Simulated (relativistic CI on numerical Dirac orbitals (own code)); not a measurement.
**Sensitivity of the levels of At58+ to α and to the nuclear radius**

Computed by Dirac-Coulomb-Breit CI, orbitals from a KLI potential per configuration, derivatives by finite differences, unscaled Slater integrals, QED left out (own radial code, finite nucleus).

CI space (outside the closed core [Ne]): 3s²3p⁶3d⁹, 3s²3p⁵3d¹⁰, 3s3p⁶3d¹⁰, 3s²3p⁶3d⁸4s, 3s²3p⁶3d⁸4p, 3s²3p⁴3d¹⁰4s, 3s²3p⁶3d⁸4d, 3s²3p⁴3d¹⁰4p. Levels of other configurations are missing.

With x = (α/α₀)² − 1 an excitation energy changes as ω = ω₀ + qx; K = 2q/ω₀ is the relative enhancement. Terms are leading LS components, so labels can repeat. The field-shift factor is F = δν/δ⟨r²⟩ for the transition from the lowest level.

Lowest level 3s²3p⁶3d⁹ ²D5/2.

```
             Level  ω₀ (cm⁻¹)    q (cm⁻¹)  F (GHz/fm²)
   3s²3p⁶3d⁹ ²D3/2    1047849   1.071e+06         50.9
 3s²3p⁵3d¹⁰ ²P°3/2    4805887   1.304e+06          118
 3s²3p⁵3d¹⁰ ²P°1/2    9803218   7.922e+06        -1760
   3s3p⁶3d¹⁰ ²S1/2   12284478   8.556e+06       -21200
 3s²3p⁶3d⁸4s ⁴F9/2   18418716  -3.387e+06         7920
 3s²3p⁶3d⁸4s ²F7/2   18449017  -3.381e+06         7900
 3s²3p⁶3d⁸4s ²D5/2   18515275   -3.38e+06         7910
 3s²3p⁶3d⁸4s ²D3/2   18530654  -3.374e+06         7910
 3s²3p⁶3d⁸4s ²S1/2   18719118  -3.354e+06         7910
3s²3p⁶3d⁸4p ⁴D°7/2   19434329  -3.142e+06         1050
3s²3p⁶3d⁸4p ²G°9/2   19445671  -3.145e+06         1050
 3s²3p⁶3d⁸4s ⁴F7/2   19459484  -2.306e+06         7960
 3s²3p⁶3d⁸4s ⁴F5/2   19468144  -2.301e+06         7960
3s²3p⁶3d⁸4p ²P°3/2   19526229  -3.136e+06         1060
3s²3p⁶3d⁸4p ²F°5/2   19532132  -3.137e+06         1060
 3s²3p⁶3d⁸4s ⁴P5/2   19554033    -2.3e+06         7960
 3s²3p⁶3d⁸4s ⁴P3/2   19562256  -2.296e+06         7960
 3s²3p⁶3d⁸4s ²G9/2   19600465  -2.318e+06         7970
 3s²3p⁶3d⁸4s ⁴P3/2   19606502  -2.288e+06         7960
 3s²3p⁶3d⁸4s ²G7/2   19608304  -2.313e+06         7960
 3s²3p⁶3d⁸4s ²P1/2   19626290  -2.284e+06         7960
3s²3p⁶3d⁸4p ²P°1/2   19727015  -3.112e+06         1060
3s²3p⁶3d⁸4p ⁴G°7/2   20471964  -2.065e+06         1110
```

At this charge energies of transitions that change n are usually good to better than 1 %, and those within a shell (Δn = 0) to a few per cent.

Problem. Which transition from the lowest level has the largest |K|?

Solution. 3s²3p⁶3d⁹ ²D3/2 at 1047849 cm⁻¹, K = 2.04.
